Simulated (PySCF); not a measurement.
From one molecule to another.

First species: C3H8F3OPSi.
Geometry (PBE0-D3(BJ)/def2-SVP, Å), atoms numbered from 1 in this order:
```xyz
17
C3H8F3OPSi angstrom
C      1.9263   -1.1634    0.2886
P      0.5542   -0.0462    0.6490
O      0.3394    0.2770    2.0906
C     -0.9225   -0.6301   -0.2148
Si    -2.4997    0.1020    0.5627
C      1.0437    1.4570   -0.3836
F      2.2006    1.9608    0.0428
F      1.1984    1.1167   -1.6747
F      0.1210    2.4126   -0.3274
H      2.0482   -1.3162   -0.7927
H      1.7296   -2.1245    0.7852
H      2.8439   -0.7300    0.7115
H     -0.8566   -0.4033   -1.2909
H     -0.9706   -1.7268   -0.1105
H     -2.7538   -0.5354    1.8828
H     -2.3818    1.5786    0.7013
H     -3.6322   -0.2166   -0.3601
```

Second species: Si(eta1-allyl)2H2, C6H12Si.
Bonds: Si1–C2, Si1–C10, C2–C3, C3–C4, C10–C11, C11–C12. Hydrogens: H18, H19 on Si1; H5, H6 on C2; H7 on C3; H8, H9 on C4; H13, H14 on C10; H15 on C11; H16, H17 on C12.

Levels: CAM-B3LYP/def2-SVPD for HOMO energy, LUMO energy, HOMO–LUMO gap and static isotropic polarisability; TDDFT CAM-B3LYP/def2-SVPD for lowest singlet excitation; TDA CAM-B3LYP/def2-SVPD for lowest triplet excitation (Tamm–Dancoff); ΔSCF CAM-B3LYP/def2-SVPD for vertical ionisation energy. Geometries: PBE0-D3(BJ)/def2-SVP. All species are isolated and taken at one optimised geometry, non-relativistic unless stated. Electronic properties by PySCF.

The conformers computed, where there is a choice (atom-mapped SMILES and torsion angles):
- `[CH3:1][P@:2](=[O:3])([CH2:4][SiH3:5])[C:6]([F:7])([F:8])[F:9]`: C1–P2–C4–Si5 160°, C1–P2–C6–F7 -62°

| property | column X | column Y |
| --- | --- | --- |
| HOMO energy | -9.78 eV | -8.19 eV |
| LUMO energy | 0.75 eV | 1.01 eV |
| HOMO–LUMO gap | 10.53 eV | 9.20 eV |
| lowest singlet excitation | 7.47 eV | 6.57 eV |
| lowest triplet excitation (Tamm–Dancoff) | 7.10 eV | 4.18 eV |
| static isotropic polarisability | 91.5 au | 104.7 au |
| vertical ionisation energy | 10.46 eV | 8.85 eV |

(1) Which column belongs to which species?

(2) How does each property change from the first species to the second?

## Answers

(1) Column X is the first species and column Y the second. The first has 17 atoms and 90 electrons, the second 19 and 62.

(2) HOMO energy +1.59 eV; LUMO energy +0.26 eV; HOMO–LUMO gap -1.33 eV; lowest singlet excitation -0.90 eV; lowest triplet excitation (Tamm–Dancoff) -2.92 eV; static isotropic polarisability +13.2 au; vertical ionisation energy -1.61 eV.

On the first: No computed singlet falls in the visible range (750 to 380 nm, 1.65 to 3.26 eV); S1 lies 4.21 eV above its blue end. The principal polarisabilities are 84.1, 85.8 and 104.6 au; their mean is the isotropic value.

On the second: The principal polarisabilities are 84.0, 87.5 and 142.8 au; their mean is the isotropic value. The ΔSCF ionisation energy exceeds −ε(HOMO) by 0.66 eV with CAM-B3LYP.

Of two timed runs behind this (TDDFT CAM-B3LYP/def2-SVPD; inputs of 17 to 19 atoms), the shorter needed 2.8 min of wall time and the longer 4.7 min, on one thread of Arm Neoverse V1 or Intel Xeon 6975P-C. The hosts were shared, so the times are rough.
